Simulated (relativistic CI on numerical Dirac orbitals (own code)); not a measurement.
## Inner-shell lines of Ce⁵⁴⁺

Computed by Dirac-Coulomb-Breit CI, KLI orbitals optimised for each configuration, model QED (radiative potential, 1s self-energy scaled to tabulated hydrogen-like ionisation energies), unscaled Slater integrals (own radial code, finite nucleus).

Configurations in the expansion: 1s²2s², 1s2s²2p, 1s2s²3p, 1s²2s2p, 1s2s2p², 1s2s2p3p. Levels of other configurations are missing.

The table holds the strongest lines. The upper levels have an inner-shell vacancy. Auger decay, open to those above the ionisation limit, is not computed, and radiative decays to configurations outside the model are missing too. Absolute energies can be off by a few tenths of a per cent, so close lines can change order. LS names give the leading component, which can be well under half, for lower levels too. Brackets number the levels in order of energy.

```
   λ (Å)              Upper             Lower   A (s⁻¹)  gA (s⁻¹)
0.355625   1s2s2p² ⁵P2 [11]  1s²2s2p ³P°2 [4]  1.67e+15  8.36e+15
0.355478    1s2s2p² ⁵P1 [8]  1s²2s2p ³P°1 [3]  3.64e+15  1.09e+16
0.355413   1s2s2p² ³D2 [15]  1s²2s2p ¹P°1 [5]  2.01e+15  1.01e+16
 0.35534   1s2s2p² ³D3 [13]  1s²2s2p ³P°2 [4]  3.97e+15  2.78e+16
0.355218    1s2s2p² ⁵P1 [8]  1s²2s2p ³P°0 [2]  2.00e+15  6.01e+15
0.355097   1s2s2p² ³D1 [17]  1s²2s2p ¹P°1 [5]  3.60e+15  1.08e+16
0.355044   1s2s²2p ³P°1 [6]    1s²2s² ¹S0 [1]  4.22e+15  1.27e+16
0.354955   1s2s2p² ³P1 [14]  1s²2s2p ³P°2 [4]  3.03e+15  9.10e+15
0.354709   1s2s2p² ³D2 [15]  1s²2s2p ³P°2 [4]  1.22e+15  6.08e+15
0.354686   1s2s2p² ¹D2 [19]  1s²2s2p ¹P°1 [5]  2.20e+15  1.10e+16
0.354457    1s2s2p² ³P0 [9]  1s²2s2p ³P°1 [3]  7.67e+15  7.67e+15
0.353985   1s2s2p² ¹D2 [19]  1s²2s2p ³P°2 [4]  1.56e+15  7.78e+15
0.350235   1s2s2p² ⁵P3 [20]  1s²2s2p ³P°2 [4]  2.73e+15  1.91e+16
0.350207   1s2s2p² ³P1 [14]  1s²2s2p ³P°1 [3]  2.43e+15  7.29e+15
0.349967   1s2s2p² ³D2 [15]  1s²2s2p ³P°1 [3]  6.67e+15  3.34e+16
0.349955   1s2s2p² ³P1 [14]  1s²2s2p ³P°0 [2]  6.31e+15  1.89e+16
0.349676   1s2s2p² ³P0 [16]  1s²2s2p ³P°1 [3]  8.35e+15  8.35e+15
0.349661   1s2s2p² ³D1 [17]  1s²2s2p ³P°1 [3]  5.25e+15  1.57e+16
0.349643   1s2s2p² ¹P1 [23]  1s²2s2p ¹P°1 [5]  1.21e+16  3.64e+16
0.349522   1s2s2p² ³P2 [21]  1s²2s2p ³P°2 [4]  1.09e+16  5.45e+16
0.349492  1s2s²2p ¹P°1 [12]    1s²2s² ¹S0 [1]  8.95e+15  2.68e+16
0.349454   1s2s2p² ³P2 [24]  1s²2s2p ¹P°1 [5]  2.65e+15  1.33e+16
0.349409   1s2s2p² ³D1 [17]  1s²2s2p ³P°0 [2]  2.32e+15  6.97e+15
0.349262   1s2s2p² ¹D2 [19]  1s²2s2p ³P°1 [3]  1.88e+15  9.42e+15
0.349247   1s2s2p² ³S1 [22]  1s²2s2p ³P°2 [4]  5.91e+15  1.77e+16
0.349019   1s2s2p² ¹S0 [25]  1s²2s2p ¹P°1 [5]  5.72e+15  5.72e+15
0.300672  1s2s2p3p ³D3 [45]  1s²2s2p ³P°2 [4]  9.40e+14  6.58e+15
0.299697  1s2s2p3p ³D2 [39]  1s²2s2p ³P°1 [3]  1.23e+15  6.13e+15
0.299667  1s2s2p3p ³D1 [40]  1s²2s2p ³P°1 [3]  1.89e+15  5.67e+15
0.299592  1s2s2p3p ³D1 [37]  1s²2s2p ³P°0 [2]  1.84e+15  5.52e+15
0.299586  1s2s2p3p ³P2 [53]  1s²2s2p ³P°2 [4]  1.27e+15  6.35e+15
 0.29952  1s2s2p3p ³D3 [54]  1s²2s2p ³P°2 [4]  1.10e+15  7.73e+15
0.299463  1s2s2p3p ³S1 [55]  1s²2s2p ³P°2 [4]  2.12e+15  6.37e+15
0.299028  1s2s²3p ¹P°1 [35]    1s²2s² ¹S0 [1]  2.34e+15  7.01e+15
0.299021  1s2s2p3p ³D2 [43]  1s²2s2p ³P°1 [3]  1.05e+15  5.26e+15
```

Cost: the calculation behind this needed 0.4 s of wall time on one thread (processor not recorded).
